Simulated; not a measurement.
Two members of one family (Series SnHMe2X), computed with an electronic-structure code in the gas phase; def2 core potentials for Sn, no spin–orbit coupling. The two geometries come from different levels. Binding counts from free atoms in the multiplicity of their measured ground term, without zero-point energy. The structures are stationary points that may keep the symmetry of their start.

First: SnHMe2(OAc) (singlet, charge 0, PBE-D4/def2-SVP geometry).

```xyz
17

Sn    0.2892    0.7959    0.8289
H     0.4149    0.3055    2.4820
C     2.0748    1.8440    0.1857
H     2.0032    2.0703   -0.8952
H     2.9653    1.2126    0.3662
H     2.1824    2.7919    0.7489
C    -1.5080    1.8283    0.2240
H    -2.3836    1.3294    0.6790
H    -1.5870    1.7748   -0.8789
H    -1.4599    2.8912    0.5331
O     0.5936   -0.9032   -0.4234
C    -0.4335   -1.6855   -0.1622
C    -0.4675   -2.9844   -0.9352
O    -1.3025   -1.3623    0.6617
H    -1.3479   -3.5825   -0.6460
H     0.4619   -3.5571   -0.7458
H    -0.4954   -2.7686   -2.0228
```

```csv
level,HOMO (eV),LUMO (eV),gap (eV),binding per atom (eV)
PBE-D4/def2-SVP,-5.89,-0.60,5.29,4.10
PBE0-D4/def2-SVP,-7.52,0.29,7.80,4.02
PBE0-D4/def2-TZVP,-7.63,0.01,7.64,3.99
PBE0-D4/def2-TZVPD,-7.66,-0.17,7.49,3.99
r2SCAN0-D4/def2-TZVP,-7.84,0.23,8.07,3.92
```

Second: SnHMe2(nBu) (singlet, charge 0, r2SCAN-D4/def2-SVP geometry).

Cartesian coordinates in Å:
```
Sn -1.2942 -1.3268 0.0666
H -1.3601 -1.8453 1.7145
C -3.2972 -0.9539 -0.6560
H -3.8999 -1.8727 -0.6064
H -3.2621 -0.6115 -1.7010
H -3.7871 -0.1787 -0.0482
C -0.3707 -2.8734 -1.1310
H 0.6550 -3.0706 -0.7852
H -0.3332 -2.5584 -2.1846
H -0.9482 -3.8077 -1.0641
C -0.0943 0.4803 -0.0630
C 1.3165 0.3135 0.5040
C 2.2198 1.5416 0.3264
C 1.7271 2.7920 1.0457
H -0.0530 0.7670 -1.1300
H -0.6456 1.2821 0.4563
H 1.2576 0.0669 1.5818
H 1.8111 -0.5524 0.0267
H 3.2334 1.2879 0.6873
H 2.3276 1.7538 -0.7540
H 2.4391 3.6248 0.9344
H 0.7578 3.1360 0.6539
H 1.6005 2.6057 2.1258
```

What does the change do? Estimate second minus first.


```json
{"level": "PBE-D4/def2-SVP", "Δ HOMO (eV)": "-0.23", "Δ LUMO (eV)": "0.90", "Δ gap (eV)": "1.13", "Δ binding per atom (eV)": "-0.19"}
{"level": "PBE0-D4/def2-SVP", "Δ HOMO (eV)": "0.21", "Δ LUMO (eV)": "0.91", "Δ gap (eV)": "0.70", "Δ binding per atom (eV)": "-0.13"}
{"level": "PBE0-D4/def2-TZVP", "Δ HOMO (eV)": "0.31", "Δ LUMO (eV)": "0.65", "Δ gap (eV)": "0.34", "Δ binding per atom (eV)": "-0.13"}
{"level": "PBE0-D4/def2-TZVPD", "Δ HOMO (eV)": "0.33", "Δ LUMO (eV)": "0.19", "Δ gap (eV)": "-0.14", "Δ binding per atom (eV)": "-0.13"}
{"level": "r2SCAN0-D4/def2-TZVP", "Δ HOMO (eV)": "0.38", "Δ LUMO (eV)": "0.80", "Δ gap (eV)": "0.42", "Δ binding per atom (eV)": "-0.11"}
```

Timing: 19 timed runs behind this (inputs of 17 to 23 atoms) needed 2.9 s to 2 min of wall time each (median 18 s), on 2 to 4 threads of AMD EPYC 7R13 or Intel Xeon at 2.5 GHz, plus one NVIDIA H100 GPU for 6 of the runs. For example: PBE-D4/def2-SVP single point (3 runs, 17 to 23 atoms), 2.9 to 9 s each on 2 to 4 threads; r2SCAN0-D4/def2-TZVP single point (2 runs, 17 to 23 atoms), 8 to 24 s each on 2 to 4 threads, plus one NVIDIA H100 GPU for one of the runs; PBE0-D4/def2-TZVPD single point (3 runs, 17 to 23 atoms), 9.1 to 30 s each on 2 to 4 threads, plus one NVIDIA H100 GPU for 2 of the runs; r2SCAN-D4/def2-SVP relaxation (23 atoms), 2 min on 4 threads. The times give a sense of scale, and aren't a controlled comparison. The hosts and some GPUs were shared, and the program was a development build.
